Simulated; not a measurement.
Frontier orbitals of C2H5NOSi (`NC1=C[SiH2]O1`).

The species carries charge 0 and has multiplicity 1. All single points use the PBE0-D4/def2-TZVP geometry. It is one conformer, not always the lowest. Basis def2-TZVPP.

Orbital energies of one run (eV). Highest occupied ones, from the top: -6.24, -8.72, -9.13, -9.92, -10.21, -12.11, -12.62, -14.20, -14.39, -15.48, -17.43, -21.18, -26.54, -30.49. Empty: 0.30, 1.18, 1.53, 2.20, 2.79, 3.09.

**Question.** Which functional gave them?
A. BLYP
B. revPBE
C. r2SCAN0
D. CAM-B3LYP

**Answer.** C. HOMO energies: r2SCAN0 -6.24, CAM-B3LYP -7.40, BLYP -4.78, revPBE -4.87 eV.

Wall time of a run on this molecule: PBE0-D4/def2-TZVP vibrational analysis, 2.3 min. It ran on 4 threads of virtual AMD Turin. Shared host; development build.
